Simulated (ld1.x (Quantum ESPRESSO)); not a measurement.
Plane-wave convergence, PAW potential for copper

copper, PAW, made with ld1.x (Quantum ESPRESSO) 7.5 (PBE, non-relativistic). Core [Ne], reference 3s2 3p6 3d9.5 4s0 4p0 (charge +1.5). Waves: 3s (bound): rcut 1.10, rcutus 1.15 bohr; 4s (bound, empty): rcut 1.10, rcutus 1.15 bohr; 3p (bound): rcut 1.05, rcutus 1.20 bohr; 4p (bound, empty): rcut 1.05, rcutus 1.20 bohr; 3d (bound): rcut 0.90, rcutus 1.20 bohr; 3d channel at -0.1 Ry: rcut 0.90, rcutus 1.20 bohr. Local part: all-electron potential smoothed inside 1.15 bohr (lloc = -1). Core correction: a·sin(br)/r model core, default radius (ld1.x builds one for every PAW set, though the input has nlcc=.false.). Augmentation charge: GAUSS, radius 0.90 bohr.

The pseudo-atom Hamiltonian at the reference potential is diagonalised in spherical Bessel functions j_l(qr) that vanish at 20 bohr, with q² up to the cutoff. All-electron valence levels (Ry): 3s -9.3733, 4s -1.2152, 3p -6.4427, 4p -0.7782, 3d -1.5677.

Task: How do the lowest levels (Ry) of each channel move with the cutoff, and are there ghosts?

Result:

```tsv
cutoff (Ry)	s #1	s #2	s #3	p #1	p #2	p #3	d #1	d #2	f #1	Σ f·Δε (mRy)
8	-7.7862	-1.0000	-0.3355	-3.4843	-0.5545	-0.2243	-0.3916	-0.1782	-0.1442	32106.4
15	-8.9069	-1.1214	-0.3636	-5.4176	-0.6646	-0.2505	-0.4355	-0.1925	-0.1442	17849.0
30	-9.3436	-1.1899	-0.3794	-6.3254	-0.7261	-0.2648	-0.8480	-0.2713	-0.1442	7609.3
45	-9.3723	-1.2065	-0.3833	-6.4320	-0.7462	-0.2696	-1.4181	-0.3087	-0.1442	1496.2
60	-9.3730	-1.2136	-0.3850	-6.4417	-0.7609	-0.2732	-1.5555	-0.3149	-0.1442	130.9
90	-9.3736	-1.2153	-0.3855	-6.4427	-0.7777	-0.2776	-1.5673	-0.3156	-0.1442	12.7
140	-9.3736	-1.2154	-0.3855	-6.4430	-0.7782	-0.2777	-1.5682	-0.3156	-0.1442	1.5
200	-9.3737	-1.2154	-0.3855	-6.4431	-0.7783	-0.2777	-1.5683	-0.3156	-0.1442	0.3
400	-9.3737	-1.2154	-0.3855	-6.4431	-0.7783	-0.2777	-1.5683	-0.3156	-0.1442	0.0
```

Result: no extra level below or beside the all-electron valence levels (s, p, d, f tested); 10 mRy is reached at 100 Ry and 1 mRy at 160 Ry.

Run time: the calculation behind this took 1.9 s on one thread (processor not recorded).
